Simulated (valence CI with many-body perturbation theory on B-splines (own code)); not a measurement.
E1 transitions of At80+

Calculated by configuration interaction combined with many-body perturbation theory (CI+MBPT): three valence electrons over a frozen Dirac-Fock core [He], a basis of 11 s, 11 p, 10 d, 8 f, 5 g, 2 h functions for each j, with the one-electron correlation potential Σ1, the two-electron term Σ2, the three-electron term Σ3, Breit, model QED; selected CI, second order for the rest, scaled by the run's own slope (own B-spline code, finite nucleus).

No measured spectrum was set against this ion. As an estimate, large intervals hold to a few tenths of a per cent, small ones and those within an open d or f shell to about a per cent.

Lines 101 to 150 of 576 in falling wavelength, among levels below 22818 eV, chosen from the strongest by gf and those to the six lowest levels. Wavelengths and rates use the calculated energies. Electric multipoles are in the length gauge with retardation, E1 and E2 with the static RPA response of the core. Weak lines are less certain than strong ones. Lines between different terms over intervals too small for the method are left out, as are lines whose strength nearly cancels. The highest levels of a list are the least certain.

Levels are named by their leading jj configuration (3d3/2^4 stands for four electrons in 3d with j = 3/2), which in mixed levels can hold well under half, so a name can repeat and another be missing. Letters in brackets count levels of one name in rising energy.

```csv
λ vac (nm),Upper,Lower,A (s⁻¹),S (a.u.) with core polarisation,S without
1.378,(2s 2p3/2 3p3/2) J=3/2 [a],(2s 2p3/2 3s) J=3/2 [a],4.22e+12,2.18e-02,2.18e-02
1.375,(2s 2p3/2 3d3/2) J=1/2 [b],(2s 2p3/2 3p1/2) J=1/2,3.14e+12,8.06e-03,8.06e-03
1.372,(2s 2p1/2 3p3/2) J=3/2 [b],(2s 2p1/2 3s) J=1/2 [b],2.89e+12,1.47e-02,1.47e-02
1.371,(2p1/2 2p3/2 3p3/2) J=7/2,(2p1/2 2p3/2 3s) J=5/2,4.57e+12,4.65e-02,4.65e-02
1.369,(2p3/2^2 3p3/2) J=7/2,(2p3/2^2 3s) J=5/2,5.57e+12,5.64e-02,5.64e-02
1.368,(2p3/2^2 3p3/2) J=5/2,(2p3/2^2 3s) J=5/2,2.92e+12,2.21e-02,2.21e-02
1.366,(2p1/2 2p3/2 3d3/2) J=1/2 [a],(2p1/2 2p3/2 3p1/2) J=1/2,3.27e+12,8.22e-03,8.22e-03
1.366,(2s 2p1/2 3p3/2) J=1/2,(2s 2p1/2 3s) J=1/2 [b],4.54e+12,1.14e-02,1.14e-02
1.363,(2p1/2 2p3/2 3p3/2) J=5/2 [a],(2p1/2 2p3/2 3s) J=3/2 [a],5.34e+12,4.01e-02,4.01e-02
1.361,(2s 2p3/2 3p3/2) J=5/2 [b],(2s 2p3/2 3s) J=3/2 [b],5.20e+12,3.88e-02,3.88e-02
1.354,(2p1/2 2p3/2 3d3/2) J=5/2 [b],(2p1/2 2p3/2 3p1/2) J=5/2,1.29e+12,9.51e-03,9.51e-03
1.351,(2s 2p1/2 3d3/2) J=3/2 [b],(2s 2p1/2 3p1/2) J=3/2,1.63e+12,7.94e-03,7.94e-03
1.349,(2p3/2^2 3p3/2) J=3/2 [b],(2p3/2^2 3s) J=1/2,5.13e+12,2.49e-02,2.49e-02
1.347,(2s 2p3/2 3p3/2) J=7/2,(2s 2p3/2 3s) J=5/2,5.72e+12,5.52e-02,5.52e-02
1.343,(2s 2p3/2 3p3/2) J=5/2 [a],(2s 2p3/2 3s) J=3/2 [a],2.49e+12,1.79e-02,1.79e-02
1.341,(2p1/2 2p3/2 3p3/2) J=3/2 [b],(2p1/2 2p3/2 3s) J=3/2 [b],1.75e+12,8.32e-03,8.32e-03
1.335,(2p1/2 2p3/2 3p3/2) J=5/2 [b],(2p1/2 2p3/2 3s) J=3/2 [b],2.08e+12,1.46e-02,1.46e-02
1.334,(2s 2p3/2 3p3/2) J=1/2 [a],(2s 2p3/2 3s) J=3/2 [a],5.04e+12,1.18e-02,1.18e-02
1.332,(2p1/2^2 3p3/2) J=3/2,(2p1/2^2 3s) J=1/2,5.46e+12,2.55e-02,2.55e-02
1.332,(2s 2p1/2 3p3/2) J=5/2,(2s 2p1/2 3s) J=3/2,4.36e+12,3.05e-02,3.05e-02
1.327,(2s 2p3/2 3p3/2) J=3/2 [b],(2s 2p3/2 3s) J=3/2 [b],2.70e+12,1.24e-02,1.24e-02
1.327,(2s 2p1/2 3p3/2) J=3/2 [a],(2s 2p1/2 3s) J=1/2 [a],5.55e+12,2.56e-02,2.56e-02
1.325,(2s^2 3p3/2) J=3/2,(2s^2 3s) J=1/2,6.04e+12,2.77e-02,2.77e-02
1.321,(2p1/2 2p3/2 3p3/2) J=5/2 [b],(2p1/2 2p3/2 3s) J=5/2,2.23e+12,1.52e-02,1.52e-02
1.320,(2p1/2 2p3/2 3p3/2) J=3/2 [b],(2p1/2 2p3/2 3s) J=1/2,1.88e+12,8.54e-03,8.54e-03
1.314,(2s 2p3/2 3p3/2) J=3/2 [b],(2s 2p3/2 3s) J=1/2,3.48e+12,1.56e-02,1.56e-02
1.314,(2s 2p1/2 3p3/2) J=3/2 [b],(2s 2p1/2 3s) J=3/2,2.82e+12,1.26e-02,1.26e-02
1.307,(2s 2p3/2 3p3/2) J=1/2 [b],(2s 2p3/2 3s) J=1/2,5.02e+12,1.11e-02,1.11e-02
1.302,(2p1/2 2p3/2 3p3/2) J=3/2 [b],(2p1/2 2p3/2 3s) J=3/2 [a],2.05e+12,8.93e-03,8.94e-03
1.297,(2s^2 3d5/2) J=5/2,(2s 2p1/2 3s) J=3/2,1.61e+12,1.04e-02,1.04e-02
1.297,(2p3/2^2 3p3/2) J=3/2 [a],(2p3/2^2 3s) J=3/2,4.74e+12,2.04e-02,2.04e-02
1.295,(2s 2p3/2 3p3/2) J=5/2 [a],(2s 2p3/2 3s) J=5/2,3.47e+12,2.23e-02,2.23e-02
1.286,(2p1/2 2p3/2 3p3/2) J=1/2 [b],(2p1/2 2p3/2 3s) J=3/2 [b],5.07e+12,1.06e-02,1.06e-02
0.6536,(2s 2p1/2 5s) J=1/2 [b],(2s 2p1/2 4p3/2) J=1/2,1.48e+13,4.07e-03,4.07e-03
0.6529,(2s^2 5p1/2) J=1/2,(2s^2 4d3/2) J=3/2,2.09e+13,5.73e-03,5.73e-03
0.6528,(2s 2p1/2 5p1/2) J=1/2 [a],(2s 2p1/2 4d3/2) J=3/2 [a],2.06e+13,5.66e-03,5.66e-03
0.6525,(2s 2p1/2 5p1/2) J=3/2,(2s 2p1/2 4d3/2) J=5/2,1.55e+13,8.47e-03,8.47e-03
0.6523,(2s 2p1/2 5s) J=3/2,(2s 2p1/2 4p3/2) J=3/2 [b],9.17e+12,5.02e-03,5.02e-03
0.6519,(2s 2p1/2 5s) J=3/2,(2s 2p1/2 4p3/2) J=5/2,3.12e+13,1.71e-02,1.71e-02
0.6517,(2s 2p1/2 5s) J=1/2 [a],(2s 2p1/2 4p3/2) J=3/2 [a],4.17e+13,1.14e-02,1.14e-02
0.6514,(2s^2 5s) J=1/2,(2s^2 4p3/2) J=3/2,4.18e+13,1.14e-02,1.14e-02
0.6509,(2s 2p1/2 5s) J=1/2 [b],(2s 2p1/2 4p3/2) J=3/2 [b],2.35e+13,6.38e-03,6.38e-03
0.6263,(2s 2p1/2 5p3/2) J=3/2 [b],(2s 2p1/2 4d5/2) J=5/2 [b],9.20e+12,4.46e-03,4.46e-03
0.6258,(2s 2p1/2 5p3/2) J=3/2 [a],(2s 2p1/2 4d5/2) J=5/2 [a],1.08e+13,5.20e-03,5.20e-03
0.6255,(2s^2 5p3/2) J=3/2,(2s^2 4d5/2) J=5/2,1.10e+13,5.30e-03,5.30e-03
0.6252,(2s 2p1/2 5p3/2) J=5/2,(2s 2p1/2 4d5/2) J=7/2,9.56e+12,6.92e-03,6.92e-03
0.6156,(2s 2p1/2 5g7/2) J=5/2,(2s 2p1/2 4f7/2) J=5/2,5.64e+12,3.90e-03,3.90e-03
0.6154,(2s 2p1/2 5g7/2) J=7/2 [b],(2s 2p1/2 4f7/2) J=7/2 [b],5.43e+12,4.99e-03,4.99e-03
0.6153,(2s 2p1/2 5g7/2) J=7/2 [a],(2s 2p1/2 4f7/2) J=7/2 [a],6.34e+12,5.83e-03,5.83e-03
0.6153,(2s^2 5g7/2) J=7/2,(2s^2 4f7/2) J=7/2,6.41e+12,5.89e-03,5.89e-03
```

The run behind this needed 77 s on one thread of Arm Neoverse V2. The host was shared with other jobs, which can slow a run.
